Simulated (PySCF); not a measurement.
NICS in rings of unrelated molecules.

Definitions: NICS(0) = −σiso at the ring centroid; NICS(1) = −σiso and NICS(1)zz = −σzz at ±1 Å along the ring normal z. Level: GIAO PBE0/pcSseg-1 (PySCF, non-relativistic, gas phase) on the GFN2-xTB geometries, one conformer each. Atom numbers follow the mapped SMILES.

Task: Order these rings by mean NICS(1)zz, lowest (most negative) first (ppm).
A. ring C2–O3–C4–C5 in `[CH3:1][C@@H:2]1[O:3][CH2:4][C@H:5]1[C:6]([F:7])([F:8])[F:9]`
B. ring C3–C4–C5–C6–N7 in `[CH2:1]=[CH:2][C@H:3]1[CH2:4][CH2:5][CH2:6][NH2+:7]1` (charge +1)
C. ring C2–C3–C5 in `[CH3:1][C@@H:2]1[C@H:3]([F:4])[C@@H:5]1[O:6][CH:7]([F:8])[F:9]`
D. ring N2–C3–C6–C7–N8 in `[CH3:1][n:2]1[c:3]([C:4]#[N:5])[cH:6][cH:7][n+:8]1[CH3:9]` (charge +1)
E. ring C2–C3–C4–C5–C6 in `[CH2:1]=[C:2]1[CH:3]=[CH:4][CH:5]=[C:6]1[CH3:7]`
F. ring C5–C6–C7 in `[CH2:1]=[C:2]([CH3:3])[CH:4]=[C:5]1[CH:6]=[CH:7]1`
G. ring C3–C4–C5 in `[CH:1]#[C:2][C@@H:3]1[CH2:4][C@@H:5]1[CH:6]=[CH2:7]`

Result: D (-27.5), G (-22.0), C (-16.2), F (-10.0), B (-4.2), E (0.4), A (4.0).

| SMILES | ring | NICS(0) | NICS(1) | NICS(1)zz | HOMA | rms pucker (Å) | ring atoms with four or more neighbours |
| --- | --- | --- | --- | --- | --- | --- | --- |
| Cn1c(C#N)cc[n+]1C | 5-membered ring with 2 N; formal bonds all aromatic | -14.8 | -11.5 | -27.5 | 0.97 | 0.00 | 0 |
| C#C[C@@H]1C[C@@H]1C=C | 3-membered carbocycle; formal bonds all single | -42.3 | -8.1 | -22.0 | – | 0.00 | 3 |
| C[C@@H]1[C@H](F)[C@@H]1OC(F)F | 3-membered carbocycle; formal bonds all single | -33.6 | -7.5 | -16.2 | – | 0.00 | 3 |
| C=C(C)C=C1C=C1 | 3-membered carbocycle; formal bonds 1 double, 2 single | -21.7 | -7.2 | -10.0 | 0.00 | 0.00 | 0 |
| C=C[C@H]1CCC[NH2+]1 | 5-membered ring with N; formal bonds all single | -7.1 | -4.0 | -4.2 | – | 0.18 | 5 |
| C=C1C=CC=C1C | 5-membered carbocycle; formal bonds 2 double, 3 single | 2.5 | -2.2 | 0.4 | -0.11 | 0.00 | 0 |
| C[C@@H]1OC[C@H]1C(F)(F)F | 4-membered ring with O; formal bonds all single | -0.7 | 1.1 | 4.0 | – | 0.03 | 3 |

NICS(0) gives another order. The isotropic NICS(1) gives the same order. HOMA uses Krygowski's 1993 parameters; it is left out where a ring has a four-coordinate atom, a triple bond, no multiple bond or a kind of bond without parameters. NICS(1) and NICS(1)zz are means over the two faces.

Run times: 7 timed runs behind this (PBE0/pcSseg-1 NMR shielding; inputs of 15 to 19 atoms) needed 19 to 72 s of wall time each (median 35 s), on one thread of various Arm Neoverse and Intel Xeon processors (where recorded). Some hosts were shared with other jobs.
